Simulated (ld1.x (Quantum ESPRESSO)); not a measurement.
## Cl (Z = 17): RRKJ pseudisation with PBE, scalar-relativistic reference atom.

ld1.x (Quantum ESPRESSO) 7.5 input, shortened:

```
&input
   title='Cl', zed=17., rel=1, dft='PBE', iswitch=3,
   config='[Ne] 3s2 3p5'
 /
 &inputp
   pseudotype=2, tm=.false., rho0=0.02, lloc=1,
   nlcc=.true., new_core_ps=.true.
 /
2
3S  1  0   2.00   0.00  0.90  0.90  0.0
3P  2  1   5.00   0.00  1.20  1.20  0.0
 &test
   configts(1)='3s2 3p5'
 /
```

All-electron outer shells of the reference configuration (PBE, scalar-relativistic, ld1.x):

```
shell  level (eV)  outermost node (bohr)  outermost maximum (bohr)
   2s     -252.70                   0.12                      0.36
   2p     -191.63                      –                      0.30
   3s      -20.69                   0.55                      1.29
   3p       -8.59                   0.53                      1.43
```

Question: Is a potential produced?

Answer: No. ld1.x (Quantum ESPRESSO) 7.5 stopped with "compute_chi: n is too large": the Bessel-function wave could not be built (negative determinant in compute_phi), and the routine for χ then failed on it.

Timing: the calculation behind this lasted 0.09 s of wall time on one thread (processor not recorded).
